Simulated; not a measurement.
Program: an electronic-structure code. Geometries: PBE0-D4/def2-TZVP. ΔE: electronic, gas phase. CCSD(T)/CBS is the MP2 limit (def2-TZVPP, def2-QZVPP) plus CCSD(T) − MP2 in def2-TZVPP, frozen cores. DFT in def2-TZVPP. B3LYP here is the variant with VWN-RPA as its local correlation; programs differ in this. HSE06 is defined as in plane-wave codes. Elements past krypton have def2 core potentials. For Ga, Se, Zr outer-core shells are correlated without core-valence functions, which leaves a few kJ/mol of doubt a bond. Scalar relativity is left out up to krypton. One conformer a species, not always the lowest.

Reaction (redistribution): `[CH3][Zr]([OH])([OH])[OH]` + `C[Se][GaH][Cl]` → `C[Se][Zr]([OH])([OH])[OH]` + `[CH3][GaH][Cl]`

(1) Is it downhill or uphill in electronic energy at CCSD(T)/CBS, and by how much? (An estimate is asked.)

(2) What do these levels give: LDA (SPW92), BLYP-D4, B97M-V, B3LYP-D4, revPBE, r2SCANh, HSE06, CAM-B3LYP, MP2/def2-SVP, CCSD(T)/def2-SVP, HF/def2-TZVPP, MP2/CBS(def2)? (Estimate.)

Largest T1 diagnostic among the species: 0.016.

Results:

(1) Computed: Downhill: ΔE = -25.2 kJ/mol.

(2) The calculation gave: LDA (SPW92) -24.5, BLYP-D4 -21.7, B97M-V -22.6, B3LYP-D4 -23.0, revPBE -24.2, r2SCANh -24.7, HSE06 -24.9, CAM-B3LYP -24.6, MP2/def2-SVP -30.8, CCSD(T)/def2-SVP -26.3, HF/def2-TZVPP -24.7, MP2/CBS(def2) -28.9 kJ/mol.

Leaving LDA and LC-ωPBE aside and taking each functional with its dispersion term where it has one, the values, not all of them listed here, spread over 7.0 kJ/mol, from PBE-QIDH to BLYP-D4. In def2-TZVPP, CCSD(T) changes the Hartree–Fock value by −3.6 kJ/mol (the triples alone add −1.8 kJ/mol) and MP2 changes it by −7.4 kJ/mol.

Wall times of runs on species here (7 to 12 atoms): BLYP-D4/def2-TZVPP single point (4 runs), 1.9 to 5.5 s each on 2 to 4 threads, plus one NVIDIA H100 GPU for one of the runs; PBE0-D4/def2-TZVP vibrational analysis (4 runs), 74 s to 3.1 min each on 2 to 4 threads, plus one NVIDIA H100 GPU for 2 of the runs. They ran on AMD EPYC 7R13 or Arm Neoverse V1 (where recorded). Some hosts and some GPUs were shared with other jobs. The program was a development build.
